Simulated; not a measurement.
Reactions of H$_{6}$SSi$_{2}$, SMILES `[SiH3][SiH2]S`.

Calculated with an electronic-structure code (gas phase, PBE0-D4/def2-TZVP geometries, no zero-point term in ΔE). CCSD(T)/CBS is the MP2 limit (def2-TZVPP, def2-QZVPP) plus CCSD(T) − MP2 in def2-TZVPP, frozen cores. This one scheme is used for every species. Functionals use def2-TZVPP. B3LYP here is the variant with VWN-RPA as its local correlation; programs differ in this. For Ga outer-core shells are correlated without core-valence functions, which leaves a few kJ/mol of doubt a bond. Scalar relativity is left out up to krypton. Each species was taken in one conformer, which may not be the lowest.

```
                                                                     reaction  B3LYP-D4 (kJ/mol)  CCSD/CBS(def2) (kJ/mol)  HF/CBS(def2) (kJ/mol)  CCSD(T)/CBS(def2) (kJ/mol)
                                    `[SiH3][SiH2]S` + H₂O → `O[SiH2]S` + SiH₄               -101                     -100                   -125                         -98
`[SiH3][SiH2]S` + `N[SiH2]O[SiH](N)F` → `N[SiH2]O[SiH2][SiH3]` + `N[SiH](F)S`                 20                       25                     27                          24
                      `[SiH3][SiH2]S` + `CCC(C)F` → `C[SiH2][SiH2]S` + `CCCF`                -26                      -22                    -19                         -23
                                `[SiH3][SiH2]S` + H₂O → `O[SiH2][SiH3]` + H₂S                -25                      -22                    -39                         -19
                                `[SiH3][SiH2]S` + `OCO` → `OCO[SiH2]S` + SiH₄               -100                     -100                   -115                         -99
         `[SiH3][SiH2]S` + `B[NH][GaH][F]` → `BN[SiH]([SiH3])S` + `[F][GaH2]`                -13                       -5                     -4                          -6
                                `[SiH3][SiH2]S` + `C=N` → `C=N[SiH2]S` + SiH₄                -43                      -42                    -58                         -41
                                   `[SiH3][SiH2]S` + HCl → `S[SiH2]Cl` + SiH₄                -98                     -100                   -116                         -98
                        `[SiH3][SiH2]S` + `C=CCO` → `C=CCO[SiH3]` + `[SiH3]S`                -81                      -84                   -107                         -81
 `[SiH3][SiH2]S` + `[AlH2][NH][SiH3]` → `[AlH2][N]([SiH3])[SiH3]` + `[SiH3]S`                -48                      -52                    -60                         -52
```

Largest T1 diagnostic: 0.014, for `[F][GaH2]`.

Wall times of runs on species here (2 to 14 atoms): PBE0-D4/def2-TZVPP single point (26 runs), 0.2 to 4.7 s each on 2 to 4 threads, plus one NVIDIA H100 GPU for 2 of the runs; CCSD(T)/def2-QZVPP single point (7 runs), 0.95 to 21 s each on 2 threads, plus one NVIDIA H100 GPU for 2 of the runs; PBE0-D4/def2-TZVP relaxation (26 runs), 0.6 s to 2.3 min each on 2 to 4 threads, plus one NVIDIA H100 GPU for 2 of the runs; PBE0-D4/def2-TZVP vibrational analysis (21 runs), 0.8 s to 3.2 min each on 2 to 4 threads. They ran on various AMD EPYC, Arm Neoverse and Intel Xeon processors (where recorded). Some hosts and some GPUs were shared, and the program was a development build.
